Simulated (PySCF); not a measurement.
Cl3Si, charge +1, singlet, geometry from GFN2-xTB (a state made from the parent by changing its charge).

The PySCF input:
```python
from pyscf import gto, scf, dft, solvent

mol = gto.Mole()
mol.atom = '''
    Cl    1.89670480   -0.40250822   -0.03717697
    Si    0.00022009   -0.00027818    0.01617292
    Cl   -1.29749521   -1.44126899   -0.01157454
    Cl   -0.59939084    1.84400630    0.03543263
'''
mol.basis = 'cc-pvdz'
mol.charge = 1
mol.verbose = 4
mol.build()

mf = dft.RKS(mol)
mf.xc = 'pbe'
mf = mf.PCM()
mf.with_solvent.method = 'IEF-PCM'
mf.with_solvent.eps = 1.8819
mf.kernel()
mf.analyze()
```

Task: Estimate the nuclear repulsion energy that PySCF with PBE/cc-pVDZ, IEF-PCM(n-hexane) returns for this input.

Result: 331.4079 Eh

Task: What is the computed HOMO-LUMO gap (PBE/cc-pVDZ, IEF-PCM(n-hexane))?

Result: 4.93 eV

Task: Predict the total energy from PBE/cc-pVDZ, IEF-PCM(n-hexane).

Result: -1669.2380 Eh
